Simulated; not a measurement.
`[SiH3][CH2][Zn][GaH2]` + H–F → `[F][Zn][GaH2]` + `C[SiH3]`  (ligand exchange at a Zn–C bond)

Program: an electronic-structure code. Geometries: PBE0-D4/def2-TZVP. ΔE: electronic, gas phase. CBS: MP2 limit from def2 TZ/QZ plus the TZ coupled-cluster correction, frozen cores. This one scheme is used for every species. DFT in def2-TZVPP. B3LYP here is the variant with VWN-RPA as its local correlation; programs differ in this. HSE06 is defined as in plane-wave codes. For Ga outer-core shells are correlated without core-valence functions, which leaves a few kJ/mol of doubt a bond. Scalar relativity is left out up to krypton. One conformer a species, not always the lowest.

| level | ΔE (kcal/mol) | difference from CCSD(T)/CBS |
| --- | --- | --- |
| LDA (SPW92) | -22.6 | 1.3 |
| PBE-D4 | -24.1 | -0.2 |
| revPBE-D4 | -23.7 | 0.2 |
| BLYP-D4 | -27.0 | -3.1 |
| r2SCAN-D4 | -26.1 | -2.2 |
| B97M-V | -27.5 | -3.6 |
| PBE0-D4 | -23.2 | 0.7 |
| B3LYP-D4 | -26.3 | -2.4 |
| r2SCANh-D4 | -25.5 | -1.6 |
| r2SCAN0-D4 | -24.8 | -0.9 |
| BHLYP-D4 | -26.4 | -2.5 |
| CAM-B3LYP-D4 | -27.4 | -3.5 |
| ωB97M-V | -25.1 | -1.2 |
| B2PLYP | -26.6 | -2.7 |
| PBE-QIDH | -23.1 | 0.8 |
| revPBE | -26.1 | -2.2 |
| BLYP | -29.6 | -5.7 |
| r2SCAN | -26.5 | -2.6 |
| PBE0 | -24.4 | -0.5 |
| B3LYP | -28.3 | -4.4 |
| r2SCANh | -25.9 | -2.0 |
| r2SCAN0 | -25.3 | -1.4 |
| HSE06 | -24.3 | -0.4 |
| BHLYP | -28.5 | -4.6 |
| CAM-B3LYP | -28.7 | -4.8 |
| LC-ωPBE | -26.2 | -2.3 |
| RPA@PBE/def2-TZVPP | -22.4 | 1.5 |
| HF/def2-SVP | -29.6 | -5.7 |
| MP2/def2-SVP | -23.6 | 0.3 |
| CCSD/def2-SVP | -25.3 | -1.4 |
| CCSD(T)/def2-SVP | -24.3 | -0.4 |
| HF/def2-TZVPP | -30.3 | -6.4 |
| MP2/def2-TZVPP | -21.6 | 2.3 |
| SCS-MP2/def2-TZVPP | -23.8 | 0.1 |
| CCSD/def2-TZVPP | -23.7 | 0.2 |
| CCSD(T)/def2-TZVPP | -22.6 | 1.3 |
| HF/def2-QZVPP | -31.8 | -7.9 |
| MP2/def2-QZVPP | -22.9 | 1.0 |
| HF/CBS(def2) | -32.0 | -8.1 |
| MP2/CBS(def2) | -22.9 | 1.0 |
| CCSD(T)/CBS | -23.9 | 0 |

Largest T1 diagnostic among the species: 0.016.

From BLYP to BHLYP (50 % exact exchange), in def2-TZVPP and without D4, ΔE moves by +1.1 kcal/mol. In def2-TZVPP, CCSD(T) changes the Hartree–Fock value by +7.7 kcal/mol (the triples alone add +1.1 kcal/mol) and MP2 by +8.7 kcal/mol. The D4 term adds +2.1 kcal/mol with B3LYP and +1.2 kcal/mol with PBE0; it sums over pairs of atoms, weighted by their polarisabilities, and B3LYP, whose exchange is more repulsive, gets the larger term.

Wall times of runs on species here (2 to 11 atoms): CCSD(T)/def2-SVP single point (2 runs), 0.15 to 0.35 s each on 2 to 4 threads; PBE0-D4/def2-TZVPP single point (4 runs), 0.15 to 3 s each on 2 to 4 threads, plus one NVIDIA H100 GPU for one of the runs; CCSD(T)/def2-TZVPP single point (2 runs), 0.25 to 3.9 s each on 2 to 4 threads; PBE0-D4/def2-TZVP vibrational analysis (4 runs), 1.2 s to 2.5 min each on 2 to 4 threads, plus one NVIDIA H100 GPU for one of the runs. They ran on AMD EPYC 7R13 or Arm Neoverse V2 (where recorded). Some hosts and some GPUs were shared with other jobs. The program was a development build.
